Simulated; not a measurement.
Cd XI, configuration [Ar] 3d10 4s2 4p5 4d3 (not the ground configuration). All-electron calculation, scalar-relativistic Kohn-Sham, r2SCAN, spin-polarised, spherical densities, finite nucleus; open shells are filled with parallel spins first (spin-orbit coupling, left out, can overturn this in heavy ions); meta-GGA in the generalised Kohn-Sham scheme; Fermi nuclear charge, rms radius 4.6087 fm. Program: a radial shooting solver on a logarithmic mesh with Libxc functionals.

Normalised radial functions P(r) = r R(r), r in bohr:

```
   r/bohr * 4d down (the largest magnitude, 1.11, reaches the edge; | marks zero)
 0.003731                             *
 0.005477                             *
 0.007978                             *
  0.01171                             *
   0.0172                             *
  0.02525                             *
  0.03677                             |*
  0.05398                             | *
  0.07925                             |    *
   0.1154                             |         *
   0.1695                             |             *
   0.2488                             |              *
   0.3653                             |    *
    0.532                *            |
    0.781  *                          |
    1.147      *                      |
     1.67                   *         |
    2.452                           * |
```

4d down (empty): eigenvalue -179.55 eV, 1 radial node at r = 0.407 bohr, <r> = 0.967 bohr, 90 % of the charge inside 1.43 bohr.

The run behind this needed 0.24 s (wall time) on one thread (processor not recorded).
